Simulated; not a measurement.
Computed with PBE0-D3(BJ)/def2-TZVP. In this run the bonds changed from the drawn structure [SiH3]C1[SiH]=[SiH]1. No frequencies were computed at this level; a stability line speaks of the orbitals, not of the geometry.

Input:
```yaml
crystal:
  periodic: [false, false, false]
  atoms:
    - { symbol: Si, position_ang: [1.274227, 0.318643, 0.278017] }
    - { symbol: C, position_ang: [-0.146401, -0.41542, -0.74709] }
    - { symbol: Si, position_ang: [-1.118195, -1.600846, 0.152926] }
    - { symbol: Si, position_ang: [-1.435413, 0.757657, -1.096353] }
    - { symbol: H, position_ang: [2.246887, -0.75746, 0.585982] }
    - { symbol: H, position_ang: [0.787064, 0.922267, 1.541262] }
    - { symbol: H, position_ang: [1.963095, 1.352494, -0.531629] }
    - { symbol: H, position_ang: [0.305829, -0.827786, -1.640416] }
    - { symbol: H, position_ang: [-1.762582, -1.183083, 1.421648] }
    - { symbol: H, position_ang: [-2.11451, 1.433535, 0.035651] }
basis:
  gaussian: { orbitals: def2-tzvp }
hamiltonian:
  xc: pbe0
  dispersion: d3bj
relax:
  max_steps: 150
```

Output:

```
[...]
these checks for a lower state are left out or cut short: starts, cluster_reference, orbital_swaps, neighbouring_geometries, increment
1248 factors; their error is unknown
mean field -24754.41050859 eV, -909.7078070485 hartree, gradient 6.0e-6 eV, S^2 0.000000; 0 other end points of the search recorded, 0 dependent functions left out
reference -24754.41054116 eV, -909.7078082453 hartree; 27, 27 occupied and 151, 151 virtual orbitals, 1248 factors
relax step  31: F+E_penalty+E_count = -24754.70234909 eV  Δ(F+E_penalty+E_count) = -8.420e-4 eV  max|allowed force component| = 1.938e-2 eV/Å  Δτ_max = 0.0100 Å  (33 SCF iters, accepted)
these checks for a lower state are left out or cut short: starts, cluster_reference, orbital_swaps, neighbouring_geometries, increment
1248 factors; their error is unknown
mean field -24754.41059540 eV, -909.7078102389 hartree, gradient 6.2e-6 eV, S^2 0.000000; 0 other end points of the search recorded, 0 dependent functions left out
reference -24754.41062794 eV, -909.7078114347 hartree; 27, 27 occupied and 151, 151 virtual orbitals, 1248 factors
relax step  32: F+E_penalty+E_count = -24754.70280216 eV  Δ(F+E_penalty+E_count) = -4.531e-4 eV  max|allowed force component| = 1.793e-2 eV/Å  Δτ_max = 0.0127 Å  (32 SCF iters, accepted)
these checks for a lower state are left out or cut short: starts, cluster_reference, orbital_swaps, neighbouring_geometries, increment
1248 factors; their error is unknown
mean field -24754.41083761 eV, -909.7078191398 hartree, gradient 9.3e-6 eV, S^2 0.000000; 0 other end points of the search recorded, 0 dependent functions left out
reference -24754.41087011 eV, -909.7078203343 hartree; 27, 27 occupied and 151, 151 virtual orbitals, 1248 factors
relax step  33: F+E_penalty+E_count = -24754.70292826 eV  Δ(F+E_penalty+E_count) = -1.261e-4 eV  max|allowed force component| = 5.600e-2 eV/Å  Δτ_max = 0.0387 Å  (32 SCF iters, accepted)
these checks for a lower state are left out or cut short: starts, cluster_reference, orbital_swaps, neighbouring_geometries, increment
1248 factors; their error is unknown
mean field evaluation 256: about -24754.4112 eV, gradient 4.7e-5 eV
mean field -24754.41121498 eV, -909.7078330080 hartree, gradient 6.8e-6 eV, S^2 0.000000; 0 other end points of the search recorded, 0 dependent functions left out
reference -24754.41124746 eV, -909.7078342015 hartree; 27, 27 occupied and 151, 151 virtual orbitals, 1248 factors
relax step  34: F+E_penalty+E_count = -24754.70377461 eV  Δ(F+E_penalty+E_count) = -8.464e-4 eV  max|allowed force component| = 2.257e-2 eV/Å  Δτ_max = 0.0176 Å  (33 SCF iters, accepted)
these checks for a lower state are left out or cut short: starts, cluster_reference, orbital_swaps, neighbouring_geometries, increment
1248 factors; their error is unknown
mean field -24754.41143301 eV, -909.7078410206 hartree, gradient 7.2e-6 eV, S^2 0.000000; 0 other end points of the search recorded, 0 dependent functions left out
reference -24754.41146547 eV, -909.7078422134 hartree; 27, 27 occupied and 151, 151 virtual orbitals, 1248 factors
relax step  35: F+E_penalty+E_count = -24754.70417263 eV  Δ(F+E_penalty+E_count) = -3.980e-4 eV  max|allowed force component| = 2.268e-2 eV/Å  Δτ_max = 0.0217 Å  (32 SCF iters, accepted)
these checks for a lower state are left out or cut short: starts, cluster_reference, orbital_swaps, neighbouring_geometries, increment
1248 factors; their error is unknown
mean field -24754.41170715 eV, -909.7078510950 hartree, gradient 2.5e-5 eV, S^2 0.000000; 0 other end points of the search recorded, 0 dependent functions left out
reference -24754.41173961 eV, -909.7078522877 hartree; 27, 27 occupied and 151, 151 virtual orbitals, 1248 factors
relax step  36: F+E_penalty+E_count = -24754.70483011 eV  Δ(F+E_penalty+E_count) = -6.575e-4 eV  max|allowed force component| = 6.575e-2 eV/Å  Δτ_max = 0.0463 Å  (30 SCF iters, accepted)
these checks for a lower state are left out or cut short: starts, cluster_reference, orbital_swaps, neighbouring_geometries, increment
1248 factors; their error is unknown
mean field -24754.41121590 eV, -909.7078330417 hartree, gradient 7.7e-6 eV, S^2 0.000000; 0 other end points of the search recorded, 0 dependent functions left out
reference -24754.41124866 eV, -909.7078342455 hartree; 27, 27 occupied and 151, 151 virtual orbitals, 1248 factors
relax step  37: F+E_penalty+E_count = -24754.70656127 eV  Δ(F+E_penalty+E_count) = -1.731e-3 eV  max|allowed force component| = 6.449e-1 eV/Å  Δτ_max = 0.1978 Å  (36 SCF iters, accepted)
these checks for a lower state are left out or cut short: starts, cluster_reference, orbital_swaps, neighbouring_geometries, increment
1248 factors; their error is unknown
mean field evaluation 288: about -24754.4364 eV, gradient 1.1e-5 eV
mean field -24754.43638772 eV, -909.7087580891 hartree, gradient 1.1e-5 eV, S^2 0.000000; 0 other end points of the search recorded, 0 dependent functions left out
reference -24754.43642083 eV, -909.7087593057 hartree; 27, 27 occupied and 151, 151 virtual orbitals, 1248 factors
relax step  38: F+E_penalty+E_count = -24754.73209973 eV  Δ(F+E_penalty+E_count) = -2.554e-2 eV  max|allowed force component| = 8.307e-1 eV/Å  Δτ_max = 0.1342 Å  (32 SCF iters, accepted)
these checks for a lower state are left out or cut short: starts, cluster_reference, orbital_swaps, neighbouring_geometries, increment
1248 factors; their error is unknown
mean field -24754.56059415 eV, -909.7133225911 hartree, gradient 7.9e-6 eV, S^2 0.000000; 0 other end points of the search recorded, 0 dependent functions left out
reference -24754.56062705 eV, -909.7133238001 hartree; 27, 27 occupied and 151, 151 virtual orbitals, 1248 factors
relax step  39: F+E_penalty+E_count = -24754.85257877 eV  Δ(F+E_penalty+E_count) = -1.205e-1 eV  max|allowed force component| = 8.842e-1 eV/Å  Δτ_max = 0.1999 Å  (35 SCF iters, accepted)
these checks for a lower state are left out or cut short: starts, cluster_reference, orbital_swaps, neighbouring_geometries, increment
1248 factors; their error is unknown
mean field -24754.74401826 eV, -909.7200633030 hartree, gradient 7.7e-6 eV, S^2 0.000000; 0 other end points of the search recorded, 0 dependent functions left out
reference -24754.74405069 eV, -909.7200644945 hartree; 27, 27 occupied and 151, 151 virtual orbitals, 1248 factors
relax step  40: F+E_penalty+E_count = -24755.03261243 eV  Δ(F+E_penalty+E_count) = -1.800e-1 eV  max|allowed force component| = 7.971e-1 eV/Å  Δτ_max = 0.2000 Å  (37 SCF iters, accepted)
these checks for a lower state are left out or cut short: starts, cluster_reference, orbital_swaps, neighbouring_geometries, increment
1248 factors; their error is unknown
mean field -24754.93600807 eV, -909.7271187982 hartree, gradient 9.3e-6 eV, S^2 0.000000; 0 other end points of the search recorded, 0 dependent functions left out
reference -24754.93604022 eV, -909.7271199799 hartree; 27, 27 occupied and 151, 151 virtual orbitals, 1248 factors
relax step  41: F+E_penalty+E_count = -24755.21320941 eV  Δ(F+E_penalty+E_count) = -1.806e-1 eV  max|allowed force component| = 3.764e-1 eV/Å  Δτ_max = 0.1942 Å  (36 SCF iters, accepted)
these checks for a lower state are left out or cut short: starts, cluster_reference, orbital_swaps, neighbouring_geometries, increment
1248 factors; their error is unknown
mean field -24754.94945077 eV, -909.7276128085 hartree, gradient 1.4e-5 eV, S^2 0.000000; 0 other end points of the search recorded, 0 dependent functions left out
reference -24754.94948287 eV, -909.7276139880 hartree; 27, 27 occupied and 151, 151 virtual orbitals, 1248 factors
relax step  42: F+E_penalty+E_count = -24755.22182010 eV  Δ(F+E_penalty+E_count) = -8.611e-3 eV  max|allowed force component| = 2.356e-1 eV/Å  Δτ_max = 0.1932 Å  (31 SCF iters, accepted)
these checks for a lower state are left out or cut short: starts, cluster_reference, orbital_swaps, neighbouring_geometries, increment
1248 factors; their error is unknown
mean field evaluation 320: about -24754.8285 eV, gradient 3.0e0 eV
mean field -24754.97086806 eV, -909.7283998792 hartree, gradient 1.5e-5 eV, S^2 0.000000; 0 other end points of the search recorded, 0 dependent functions left out
reference -24754.97090027 eV, -909.7284010629 hartree; 27, 27 occupied and 151, 151 virtual orbitals, 1248 factors
relax step  43: F+E_penalty+E_count = -24755.24354104 eV  Δ(F+E_penalty+E_count) = -2.172e-2 eV  max|allowed force component| = 1.620e-1 eV/Å  Δτ_max = 0.1583 Å  (30 SCF iters, accepted)
these checks for a lower state are left out or cut short: starts, cluster_reference, orbital_swaps, neighbouring_geometries, increment
1248 factors; their error is unknown
mean field -24754.97991413 eV, -909.7287323164 hartree, gradient 7.8e-6 eV, S^2 0.000000; 0 other end points of the search recorded, 0 dependent functions left out
reference -24754.97994630 eV, -909.7287334985 hartree; 27, 27 occupied and 151, 151 virtual orbitals, 1248 factors
relax step  44: F+E_penalty+E_count = -24755.25157095 eV  Δ(F+E_penalty+E_count) = -8.030e-3 eV  max|allowed force component| = 1.081e-1 eV/Å  Δτ_max = 0.0607 Å  (32 SCF iters, accepted)
these checks for a lower state are left out or cut short: starts, cluster_reference, orbital_swaps, neighbouring_geometries, increment
1248 factors; their error is unknown
mean field -24754.98249108 eV, -909.7288270173 hartree, gradient 7.9e-6 eV, S^2 0.000000; 0 other end points of the search recorded, 0 dependent functions left out
reference -24754.98252322 eV, -909.7288281985 hartree; 27, 27 occupied and 151, 151 virtual orbitals, 1248 factors
relax step  45: F+E_penalty+E_count = -24755.25372690 eV  Δ(F+E_penalty+E_count) = -2.156e-3 eV  max|allowed force component| = 4.332e-2 eV/Å  Δτ_max = 0.0197 Å  (33 SCF iters, accepted)
these checks for a lower state are left out or cut short: starts, cluster_reference, orbital_swaps, neighbouring_geometries, increment
1248 factors; their error is unknown
mean field -24754.98171316 eV, -909.7287984295 hartree, gradient 8.0e-6 eV, S^2 0.000000; 0 other end points of the search recorded, 0 dependent functions left out
reference -24754.98174531 eV, -909.7287996108 hartree; 27, 27 occupied and 151, 151 virtual orbitals, 1248 factors
relax step  46: F+E_penalty+E_count = -24755.25307330 eV  Δ(F+E_penalty+E_count) = +6.536e-4 eV  max|allowed force component| = 1.342e-1 eV/Å  Δτ_max = 0.0466 Å  (32 SCF iters, rejected (line search))
these checks for a lower state are left out or cut short: starts, cluster_reference, orbital_swaps, neighbouring_geometries, increment
1248 factors; their error is unknown
mean field evaluation 352: about -24754.9834 eV, gradient 1.3e-3 eV
mean field -24754.98336398 eV, -909.7288590959 hartree, gradient 7.8e-6 eV, S^2 0.000000; 0 other end points of the search recorded, 0 dependent functions left out
reference -24754.98339614 eV, -909.7288602777 hartree; 27, 27 occupied and 151, 151 virtual orbitals, 1248 factors
relax step  47: F+E_penalty+E_count = -24755.25458008 eV  Δ(F+E_penalty+E_count) = -8.532e-4 eV  max|allowed force component| = 1.106e-2 eV/Å  Δτ_max = 0.0230 Å  (32 SCF iters, accepted)
these checks for a lower state are left out or cut short: starts, cluster_reference, orbital_swaps, neighbouring_geometries, increment
1248 factors; their error is unknown
mean field -24754.98321274 eV, -909.7288535380 hartree, gradient 8.0e-6 eV, S^2 0.000000; 0 other end points of the search recorded, 0 dependent functions left out
reference -24754.98324491 eV, -909.7288547200 hartree; 27, 27 occupied and 151, 151 virtual orbitals, 1248 factors
relax step  48: F+E_penalty+E_count = -24755.25453406 eV  Δ(F+E_penalty+E_count) = +4.603e-5 eV  max|allowed force component| = 9.363e-2 eV/Å  Δτ_max = 0.0347 Å  (32 SCF iters, rejected (line search))
these checks for a lower state are left out or cut short: starts, cluster_reference, orbital_swaps, neighbouring_geometries, increment
1248 factors; their error is unknown
mean field -24754.98372225 eV, -909.7288722622 hartree, gradient 7.9e-6 eV, S^2 0.000000; 0 other end points of the search recorded, 0 dependent functions left out
reference -24754.98375442 eV, -909.7288734443 hartree; 27, 27 occupied and 151, 151 virtual orbitals, 1248 factors
relax step  49: F+E_penalty+E_count = -24755.25488936 eV  Δ(F+E_penalty+E_count) = -3.093e-4 eV  max|allowed force component| = 8.209e-3 eV/Å  Δτ_max = 0.0170 Å  (33 SCF iters, accepted)
1248 factors; their error is unknown
mean field evaluation 384: about -24754.9837 eV, gradient 9.1e-4 eV
mean field -24754.98372225 eV, -909.7288722622 hartree, gradient 1.9e-5 eV, S^2 0.000000; 1 other end points of the search recorded, 0 dependent functions left out
reference -24754.98375442 eV, -909.7288734443 hartree; 27, 27 occupied and 151, 151 virtual orbitals, 1248 factors
Total energy: -24755.25492153 eV, -909.7388386517 hartree
Atom 0 at     1.165336     0.007929     0.380530 Å, force     0.000727     0.002913    -0.001757 eV/Å
Atom 1 at    -0.021330    -0.755274    -0.755991 Å, force    -0.000510     0.008209     0.000563 eV/Å
Atom 2 at    -1.744107    -0.826173     0.125434 Å, force    -0.000197     0.001515     0.001013 eV/Å
Atom 3 at    -0.516388     1.018112    -1.238291 Å, force     0.000188    -0.003071     0.003706 eV/Å
Atom 4 at     2.584639     0.189714    -0.036785 Å, force     0.000851    -0.002822     0.000248 eV/Å
Atom 5 at     1.042242    -0.202845     1.838213 Å, force     0.000872    -0.001793    -0.001328 eV/Å
Atom 6 at     0.517282     1.474058     0.192188 Å, force     0.002892    -0.000339     0.000536 eV/Å
Atom 7 at     0.234663    -1.482879    -1.514832 Å, force     0.000902    -0.000954     0.001149 eV/Å
Atom 8 at    -1.269535    -0.186331     1.429068 Å, force    -0.002073     0.001889    -0.003540 eV/Å
Atom 9 at    -1.992800     0.763691    -0.419537 Å, force    -0.003650    -0.005546    -0.000591 eV/Å
Dipole moment:     0.468772     0.068549    -0.035591 e Å
```

Cost: around 6 core-minutes (rough).
